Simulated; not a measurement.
Polarisability of neutral carbon, [He] 2s2 2p2, at imaginary frequency. Method: non-relativistic Kohn-Sham, LDA (Slater exchange, Perdew-Wang correlation), spin-unpolarised, spherical densities, point nucleus; computed with a radial shooting solver on a logarithmic mesh with Libxc functionals. Response by self-consistent Sternheimer equations with the Hartree and adiabatic LDA kernel.

w (hartree),alpha1(iw) (bohr^3)
0.00266,14.48
0.0143,14.45
0.0360,14.30
0.0697,13.83
0.118,12.83
0.186,11.18
0.280,9.003
0.413,6.635
0.605,4.447
0.892,2.700
1.35,1.470
2.12,0.7016
3.59,0.2800
6.94,0.08576
17.5,0.01619

Static values: alpha1 = 14.48 bohr^3 (2.146 angstrom^3; uncoupled 19.38). C6 = 59.80, triple-dipole C9 = 616.8 atomic units. One-pole (London) frequency 4 C6 / (3 alpha1^2) = 0.380 hartree, against 0.199 for minus the highest occupied eigenvalue. The dipole shielding factor is 1.000, as the force sum rule N/Z = 1.000 demands. Recommended static value: 11.3 bohr^3 (Schwerdtfeger and Nagle, 2023 table).

Beside tabulated values, note that spin-unpolarised runs miss the spin-polarisation part of the exchange energy of open shells.

Run time: the run behind this took 0.16 s of wall time on one thread (processor not recorded).
